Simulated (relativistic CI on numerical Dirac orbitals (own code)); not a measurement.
Method of calculation: Dirac-Coulomb-Breit CI, separate exchange-only KLI orbitals for each configuration, a model potential for QED, unscaled Slater integrals (own radial code, finite nucleus).

The strongest absorption lines from the ground level of an ion, among the configurations computed and to levels below about 1030 eV (vacuum wavelength in nm, gf): 1.2071 (0.63), 1.2146 (0.39), 2.8952 (5.3), 2.9202 (9.3), 2.9226 (6.6), 3.5945 (0.72), 3.5968 (0.38), 3.6019 (0.9).

(1) Which ion is it?
A. Cm51+
B. Rf59+
C. Cm53+
D. Cm49+

## Answers

(1) A. Cm51+ has 45 electrons and the ground level 4s²4p⁶4d⁹ ²D5/2; the strongest line goes to 4s²4p⁶4d⁸4f ²F°7/2. The pattern of lines fixes the number of electrons, and along that sequence the line energies rise steadily with the charge (about as its square where n changes within one kind of shell, about linearly where n is kept but much faster in heavy ions where fine structure, which grows about as Z⁴, sets the gap, and irregularly where shells cross), which fixes Z. Configurations outside the model, such as inner-shell arrays, can give stronger lines. At this charge energies of transitions that change n are usually good to better than 1 %, and those within a shell (Δn = 0) to a few per cent.

LS names give the leading component of a level, which can be under half, so a name can repeat, a term be missing and a line seem to break the LS rules.

The calculation behind this took 0.69 s on one thread of Arm Neoverse V2. The host was shared with other jobs.
